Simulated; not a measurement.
A set of 12 reactions (group exchange), with CCSD(T)/CBS values in kJ/mol:

```json
{"reaction": "`[SiH3]CC[SiH2]Cl` + BH₃ → `BCC[SiH2]Cl` + SiH₄", "ΔE": "-17.3"}
{"reaction": "`C[C@H](F)[C@H](F)C(F)F` + `FC(F)F` → `FC(F)[C@H](F)[C@@H](F)C(F)(F)F` + CH₄", "ΔE": "6.0"}
{"reaction": "`[BH2][SbH][TeH]` + `Cl[SiH](Cl)Cl` → `B[Si](Cl)(Cl)Cl` + `[SbH2][TeH]`", "ΔE": "35.6"}
{"reaction": "`[CH3][GeH2][BH][AlH2]` + `C=CF` → `[BH2][AlH2]` + `C=[C](F)[GeH2][CH3]`", "ΔE": "17.5"}
{"reaction": "`[NH2][Al]([NH2])[SiH2][SiH3]` + `CON` → `C[O][Al]([NH2])[NH2]` + `N[SiH2][SiH3]`", "ΔE": "-364.3"}
{"reaction": "`C[Se][SiH2][Se]C` + `[Cl][InH2]` → `C[Se][InH][Cl]` + `C[Se][SiH3]`", "ΔE": "-48.9"}
{"reaction": "`C/C(F)=[CH]/[GeH3]` + `BOCN` → `BO[CH2][GeH3]` + `C/C(F)=C/N`", "ΔE": "36.1"}
{"reaction": "`C[N](C)[InH][OH]` + `CC` → `C[CH2][InH][OH]` + `CNC`", "ΔE": "43.9"}
{"reaction": "`[CH3][GeH2][B](O)O` + `NCS` → `[CH3][GeH2][SH]` + `NCB(O)O`", "ΔE": "-129.5"}
{"reaction": "`C[CH2][GeH2][CH3]` + `C1=CC1` → `[CH3][GeH2][C]1=CC1` + `CC`", "ΔE": "-27.4"}
{"reaction": "`BC(=O)OC` + `C[O][GeH2][CH3]` → `B[O][GeH2][CH3]` + `COC(C)=O`", "ΔE": "-226.9"}
{"reaction": "`N=[C](F)[GeH3]` + SiH₄ → `N=C(F)[SiH3]` + GeH₄", "ΔE": "-7.6"}
```

Isolated molecules relaxed with PBE0-D4/def2-TZVP; ΔE leaves out vibrations. CCSD(T)/CBS adds triple-zeta CCSD(T) − MP2 to the extrapolated MP2 energy (def2 sets, frozen cores). This one scheme is used for every species. Double bonds are as drawn, so ΔE can hold a change between cis and trans. DFT in def2-TZVPP. B3LYP here is the variant with VWN-RPA as its local correlation; programs differ in this. Elements past krypton have def2 core potentials. For Ge, In, Sb, Se, Te outer-core shells are correlated without core-valence functions, which leaves a few kJ/mol of doubt a bond. Scalar relativity is left out up to krypton. Each species was taken in one conformer, which may not be the lowest.

(1) Give the mean, mean absolute and largest difference (level minus CCSD(T)/CBS, kJ/mol) for: PBE-D4, B3LYP-D4, ωB97X-V, B2PLYP, PBE, r2SCAN, PBE0, B3LYP, HF/def2-TZVPP, CCSD/def2-TZVPP, CCSD(T)/def2-TZVPP, HF/def2-QZVPP, SCS-MP2/def2-QZVPP, HF/CBS(def2). (Estimate.)

The largest T1 diagnostic in the set is 0.018, for `BC(=O)OC` (customary mark 0.02).

CCSD(T)/CBS is a level of theory with its own doubt, and the functionals carry their triple-zeta basis error, so these figures describe this set and don't rank the functionals.

Answers

(1) The calculation gave: 
| level | mean | mean absolute | largest |
| --- | --- | --- | --- |
| PBE-D4 | 3.6 | 9.6 | 44.9 |
| B3LYP-D4 | -1.0 | 3.8 | -11.3 |
| ωB97X-V | -0.5 | 4.2 | 14.5 |
| B2PLYP | -2.0 | 2.6 | -5.2 |
| PBE | 2.9 | 10.1 | 44.6 |
| r2SCAN | -1.1 | 4.9 | 11.7 |
| PBE0 | 0.4 | 6.6 | 26.8 |
| B3LYP | -2.1 | 5.2 | -10.2 |
| HF/def2-TZVPP | -6.4 | 8.2 | -26.0 |
| CCSD/def2-TZVPP | -1.3 | 2.5 | -5.1 |
| CCSD(T)/def2-TZVPP | -0.1 | 2.8 | 7.4 |
| HF/def2-QZVPP | -6.7 | 8.5 | -29.8 |
| SCS-MP2/def2-QZVPP | -1.9 | 3.9 | -16.8 |
| HF/CBS(def2) | -6.8 | 8.5 | -30.3 |

Wall times of runs on species here (4 to 14 atoms): PBE-D4/def2-TZVPP single point (46 runs), 0.3 to 16 s each on 2 to 5 threads, plus one NVIDIA H100 GPU for 6 of the runs; B3LYP-D4/def2-TZVPP single point (46 runs), 0.4 to 17 s each on 2 to 5 threads, plus one NVIDIA H100 GPU for 6 of the runs; wB97X-V/def2-TZVPP single point (46 runs), 0.75 to 18 s each on 2 to 5 threads, plus one NVIDIA H100 GPU for 6 of the runs; MP2/def2-QZVPP single point (33 runs), 3.2 to 42 s each on 2 to 5 threads, plus one NVIDIA H100 GPU for 6 of the runs; PBE0-D4/def2-TZVP relaxation (46 runs), 0.85 s to 2.2 min each on 2 to 5 threads, plus one NVIDIA H100 GPU for 6 of the runs; PBE0-D4/def2-TZVP vibrational analysis (36 runs), 1.7 s to 8.7 min each on 2 to 5 threads, plus one NVIDIA H100 GPU for 3 of the runs. They ran on various AMD EPYC, Arm Neoverse and Intel Xeon processors (where recorded). Some hosts and some GPUs were shared, and the program was a development build.
